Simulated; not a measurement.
`CC[N](C)[InH2]` + `N=C=O` → `O=C=[N][InH2]` + `CCNC`  (ligand exchange at the In–N bond)

Program: an electronic-structure code. Geometries: PBE0-D4/def2-TZVP. ΔE: electronic, gas phase. CBS: MP2 limit from def2 TZ/QZ plus the TZ coupled-cluster correction, frozen cores. This one scheme is used for every species. Functionals use def2-TZVPP. B3LYP here is the variant with VWN-RPA as its local correlation; programs differ in this. def2 core potentials past Kr. For In outer-core shells are correlated without core-valence functions, which leaves a few kJ/mol of doubt a bond. Each species was taken in one conformer, which may not be the lowest.

```csv
level,ΔE (kJ/mol)
CAM-B3LYP-D4,-65.1
PBE-QIDH,-66.7
BLYP,-63.8
B3LYP,-70.5
r2SCAN0,-68.3
MP2/def2-SVP,-62.6
CCSD/def2-SVP,-66.8
SCS-MP2/def2-QZVPP,-63.6
```

Task: What does CCSD(T)/CBS give? (An estimate is asked.)

Result: the program gave: -56.8 kJ/mol. The listed levels differ from it by -8.3, -9.9, -7.0, -13.7, -11.5, -5.8, -10.0, -6.8 kJ/mol.

Largest T1 diagnostic among the species: 0.018.

From BLYP to BHLYP (50 % exact exchange), in def2-TZVPP and without D4, ΔE moves by −18.1 kJ/mol. At CCSD(T), def2-SVP lies −3.6 kJ/mol from the extrapolated value and def2-TZVPP −2.9 kJ/mol.

CCSD(T)/CBS has its own doubt, a few kJ/mol and more with outer-core shells, so smaller differences from it don't rank the levels.

Wall-clock times of runs on species here (4 to 15 atoms): PBE0-D4/def2-TZVPP single point (4 runs), 0.8 to 2.9 s each; PBE0-D4/def2-TZVP vibrational analysis (4 runs), 16 s to 3.1 min each. They ran on 2 to 8 threads of Arm Neoverse V2 or Intel Xeon 6975P-C (where recorded). Some hosts were shared with other jobs. The program was a development build.
